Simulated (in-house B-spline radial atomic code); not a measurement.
Orbital energies and mean radii along the 67-electron series, configuration 1s2 2s2 2p6 3s2 3p6 3d10 4s2 4p6 4d10 4f14 5s2 5p1/2(2) 5p3/2(3). The effective charge is n√(-2ε), a non-relativistic measure. Computed with an all-electron radial atomic-structure program (B-spline basis): Dirac-Hartree-Fock, jj configuration that fills j = l - 1/2 first, finite nuclei.

```tsv
ion	Z	energy of 4d5/2 (Eh)	mean radius of 4d5/2 (bohr)	energy of 5p3/2 (Eh)	mean radius of 5p3/2 (bohr)	effective charge of 4d5/2
Re8+	75	-14.828	0.5041	-5.9815	1.1516	21.783
Os9+	76	-16.343	0.49261	-6.8871	1.1076	22.869
Ir10+	77	-17.934	0.48153	-7.8406	1.0672	23.956
Pt11+	78	-19.598	0.47088	-8.8411	1.0302	25.043
Au12+	79	?	?	?	?	?
Hg13+	80	-23.141	0.45075	-10.981	0.96409	27.212
Tl14+	81	-25.017	0.44126	-12.12	0.93449	28.294
Pb15+	82	-26.962	0.43214	-13.303	0.90684	29.373
Bi16+	83	?	?	?	?	?
Po17+	84	-31.056	0.4149	-15.806	0.85662	31.524
At18+	85	-33.204	0.40676	-17.124	0.83372	32.596
Rn19+	86	-35.418	0.39892	-18.486	0.8121	33.666
Fr20+	87	?	?	?	?	?
Ra21+	88	-40.044	0.38407	-21.344	0.7723	35.797
Ac22+	89	-42.456	0.37704	-22.839	0.75391	36.859
Th23+	90	-44.933	0.37026	-24.379	0.73643	37.919
Pa24+	91	-47.475	0.36371	-25.962	0.71979	38.977
```

Problem. Fill in the row of Au12+.

Solution. energy of 4d5/2 (Eh): -21.334; mean radius of 4d5/2 (bohr): 0.46062; energy of 5p3/2 (Eh): -9.8881; mean radius of 5p3/2 (bohr): 0.99588; effective charge of 4d5/2: 26.128.

Problem. Fill in the row of Bi16+.

Solution. energy of 4d5/2 (Eh): -28.975; mean radius of 4d5/2 (bohr): 0.42335; energy of 5p3/2 (Eh): -14.532; mean radius of 5p3/2 (bohr): 0.88094; effective charge of 4d5/2: 30.45.

Problem. Fill in the row of Fr20+.

Solution. energy of 4d5/2 (Eh): -37.698; mean radius of 4d5/2 (bohr): 0.39136; energy of 5p3/2 (Eh): -19.893; mean radius of 5p3/2 (bohr): 0.79166; effective charge of 4d5/2: 34.732.

Problem. How does the screening of 4d5/2 change?

Solution. Z less the effective charge goes from 53.22 at Z = 75 to 52.02 at Z = 91; as the effective charge is taken from the energy by the non-relativistic formula, relativistic binding enters this too.

Run times: 17 timed runs behind this took 0.68 to 3.2 s of wall time each (median 1.2 s), on one thread (processor not recorded).
